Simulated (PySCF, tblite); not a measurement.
Isomers of C5H8NO2 (doublet state), one GFN2-xTB conformer each. Single-point energies are computed at B3LYP/pcH-1 (PySCF, gas phase, no added dispersion term), electronic only. GFN2-xTB treats the open shell by occupation alone, and not every SCF solution was tested for stability.

| SMILES | GFN2-xTB relative energy (kJ/mol) |
| --- | --- |
| CNC(=O)[C]1COC1 | 72.4 |
| [NH]C(=O)[C@@H]1CCOC1 | 37.0 |
| [CH2]NC(=O)C1COC1 | 79.6 |
| NC(=O)[C@@H]1[CH]OCC1 | 0.0 |
| C[N]C(=O)C1COC1 | 102.0 |
| CO[C]1C[C@H]1C(N)=O | 128.1 |

Conformers: `[CH3:1][NH:2][C:3](=[O:4])[C:5]1[CH2:6][O:7][CH2:8]1` (doublet state) with C1–N2–C3–O4 0°, N2–C3–C5–C6 0°; `[NH:1][C:2](=[O:3])[C@@H:4]1[CH2:5][CH2:6][O:7][CH2:8]1` (doublet state) with H–N1–C2–O3 0°, N1–C2–C4–C5 116°, C2–C4–C5–C6 -92°, C4–C5–C6–O7 -34°, C5–C6–O7–C8 33°, C6–O7–C8–C4 -18°; `[CH2:1][NH:2][C:3](=[O:4])[CH:5]1[CH2:6][O:7][CH2:8]1` (doublet state) with H–C1–N2–C3 180° and 0°, C1–N2–C3–O4 0°, N2–C3–C5–C6 47°, C3–C5–C6–O7 -102°, C5–C6–O7–C8 -13°, C6–O7–C8–C5 13°, C3–C5–C8–O7 102°; `[NH2:1][C:2](=[O:3])[C@@H:4]1[CH:5][O:6][CH2:7][CH2:8]1` (doublet state) with H–N1–C2–O3 -5° and -176°, N1–C2–C4–C5 -79°, C2–C4–C5–O6 -96°, C4–C5–O6–C7 -5°, C5–O6–C7–C8 -13°, O6–C7–C8–C4 26°; `[CH3:1][N:2][C:3](=[O:4])[CH:5]1[CH2:6][O:7][CH2:8]1` (doublet state) with C1–N2–C3–O4 1°, N2–C3–C5–C6 1°; `[CH3:1][O:2][C:3]1[CH2:4][C@H:5]1[C:6]([NH2:7])=[O:8]` (doublet state) with C1–O2–C3–C4 59°, C4–C5–C6–N7 57°, C5–C6–N7–H 174° and 20°.

**Question.** What does B3LYP/pcH-1 give for the same structures?

**Answer.** 
```tsv
SMILES	B3LYP/pcH-1 E (Eh)	B3LYP/pcH-1 (kJ/mol)	GFN2-xTB (kJ/mol)	point group
NC(=O)[C@@H]1[CH]OCC1	-400.52834	0.0	0.0	C1
[CH2]NC(=O)C1COC1	-400.49003	100.6	79.6	Cs
CNC(=O)[C]1COC1	-400.48941	102.2	72.4	Cs
[NH]C(=O)[C@@H]1CCOC1	-400.48594	111.3	37.0	C1
CO[C]1C[C@H]1C(N)=O	-400.48164	122.6	128.1	C1
C[N]C(=O)C1COC1	-400.45545	191.4	102.0	C1
```

Both levels put the same isomer lowest; measured from each level's own lowest isomer, the values differ by up to 89.4 kJ/mol (C[N]C(=O)C1COC1: 102.0 against 191.4). As drawn, the lowest has an N–H bond, which the highest lacks; the highest has a four-membered ring, which the lowest lacks. Neighbours under 21 kJ/mol apart ([CH2]NC(=O)C1COC1 and CNC(=O)[C]1COC1; CNC(=O)[C]1COC1 and [NH]C(=O)[C@@H]1CCOC1; [NH]C(=O)[C@@H]1CCOC1 and CO[C]1C[C@H]1C(N)=O) can change places with a better method, another conformer or zero-point energy.

**Question.** What happens when harmonic zero-point energies from GFN2-xTB frequencies are added?

**Answer.** 
```tsv
SMILES	ZPE (kJ/mol)	electronic (kJ/mol)	with ZPE (kJ/mol)
NC(=O)[C@@H]1[CH]OCC1	329.9	0.0	0.0
[CH2]NC(=O)C1COC1	328.0	100.6	98.7
CNC(=O)[C]1COC1	324.0	102.2	96.3
[NH]C(=O)[C@@H]1CCOC1	329.9	111.3	111.3
CO[C]1C[C@H]1C(N)=O	326.2	122.6	118.9
C[N]C(=O)C1COC1	324.6	191.4	186.1
```

The zero-point energies span 5.9 kJ/mol. The lowest isomer stays, but the order above it changes.

Wall-clock times with 16 atoms in the input: PySCF (6 runs), 70 to 90 s each. They ran on one thread of various Arm Neoverse and Intel Xeon processors. The hosts were shared with other jobs, which can slow a run.
